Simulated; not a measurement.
The arsenic ion As+, 32 electrons, occupied as [Ar] 3d10 4s2 4p1 5p1 (not the ground configuration).

Method: Dirac Kohn-Sham, PBE, spin-unpolarised, spherical densities, finite nucleus; open shells fill j = l - 1/2 first; Fermi nuclear charge, rms radius 4.0968 fm; computed with a radial shooting solver on a logarithmic mesh with Libxc functionals.

Energy parts (eV):
total: -61502.493
kinetic: 62891.084
electron-nucleus: -147974.547
Hartree: 25845.981
exchange-correlation: -2265.011

Orbitals (lengths in bohr, moments of r in powers of bohr):
orbital  occ.  eigenvalue (eV)       <r^4>   <1/r>      <r>  small-component weight
1s1/2       2        -11731.84  0.00001999   33.47  0.04550                1.43e-02
2s1/2       2        -1502.086    0.004067   7.416   0.2025                2.78e-03
2p1/2       2        -1343.720    0.002836   7.380   0.1746                2.77e-03
2p3/2       4        -1307.154    0.003041   7.165   0.1783                2.72e-03
3s1/2       2        -206.1367      0.2730   2.395   0.5981                6.49e-04
3p1/2       2        -152.9242      0.3292   2.271   0.6098                5.98e-04
3p3/2       4        -147.8998      0.3525   2.219   0.6204                5.82e-04
3d3/2       4         -56.9196      0.7535   1.920   0.6729                4.57e-04
3d5/2       6         -56.1887      0.7748   1.906   0.6776                4.52e-04
4s1/2       2         -28.2307       22.11  0.7255    1.816                9.25e-05
4p1/2       1         -17.8254       47.17  0.6049    2.154                6.67e-05
4p3/2       0         -17.4346       50.05  0.5949    2.187                6.51e-05
4d3/2       0          -5.7340       659.9  0.3185    4.056                2.12e-05
4d5/2       0          -5.7151       668.5  0.3172    4.071                2.11e-05
4f5/2       0          -1.9069        9939  0.1347    8.457                3.88e-06
4f7/2       0          -1.9069        9939  0.1347    8.457                3.88e-06
5s1/2       0          -7.1675        1030  0.2625    4.887                1.69e-05
5p1/2       1          -5.1468        2109  0.2180    5.868                1.25e-05
5p3/2       0          -5.0893        2178  0.2161    5.918                1.24e-05

The highest occupied level is 5p1/2 at -5.147 eV. The configuration is held as typed, so some empty levels lie below it. The density falls to 0.001 e/bohr^3 at r = 4.04 bohr. The electron density at the nucleus is 3.557e+04 e/bohr^3. Summed over all electrons, <r^2> = 60.91 bohr^2, which gives a Langevin (diamagnetic) susceptibility term of -48.2 x 10^-6 cm^3/mol.

Timing: the run behind this took 0.12 s (wall time) on one thread (processor not recorded).
